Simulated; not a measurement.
Species: Rf. Configuration: [Rn] 5f14 6d1 7s2 6f1 (not the ground configuration).

Method: Dirac Kohn-Sham, PBE, spin-unpolarised, spherical densities, point nucleus; open shells fill j = l - 1/2 first; computed with a radial shooting solver on a logarithmic mesh with Libxc functionals.

Energy parts (eV):
part                       energy
total                 -1055224.91
kinetic                1416158.76
electron-nucleus      -2839448.93
Hartree                 384574.02
exchange-correlation    -16508.76

Orbitals (lengths in bohr, moments of r in powers of bohr; <r^-3> diverges for s and p1/2):
orbital	occ.	eigenvalue (eV)	<r^-3>	<r>
1s1/2	2	-157791.3	-	0.01119
2s1/2	2	-30960.15	-	0.04609
2p1/2	2	-29936.64	-	0.03659
2p3/2	4	-22726.12	55700	0.04864
3s1/2	2	-8111.443	-	0.1211
3p1/2	2	-7652.687	-	0.1129
3p3/2	4	-5938.342	14600	0.1344
3d3/2	4	-5261.433	2630	0.1151
3d5/2	6	-4944.068	1863	0.1211
4s1/2	2	-2214.516	-	0.2607
4p1/2	2	-2001.936	-	0.2574
4p3/2	4	-1528.401	4121	0.2977
4d3/2	4	-1206.880	715.3	0.2904
4d5/2	6	-1125.236	490.4	0.3016
4f5/2	6	-701.6935	129.6	0.2827
4f7/2	8	-678.4967	119.0	0.2880
5s1/2	2	-529.0447	-	0.5249
5p1/2	2	-439.7451	-	0.5389
5p3/2	4	-312.9074	1095	0.6224
5d3/2	4	-185.7699	165.6	0.6733
5d5/2	6	-167.3153	111.0	0.7009
5f5/2	6	-25.0793	17.51	0.9284
5f7/2	8	-22.0969	15.56	0.9583
6s1/2	2	-83.3944	-	1.141
6p1/2	2	-55.7914	-	1.259
6p3/2	4	-35.2271	162.2	1.533
6d3/2	1	-8.1276	10.42	2.367
6d5/2	0	-7.0346	6.305	2.549
6f5/2	1	-0.4291	0.0009895	16.94
6f7/2	0	-0.4290	0.001035	16.95
7s1/2	2	-10.6326	-	3.039

The highest occupied level is 6f5/2 at -0.429 eV. The configuration is held as typed, so some empty levels lie below it. Summed over all electrons, <r^2> = 385.1 bohr^2, which gives a Langevin (diamagnetic) susceptibility term of -305 x 10^-6 cm^3/mol.

Cost: the run behind this took 0.5 s of wall time on one thread (processor not recorded).
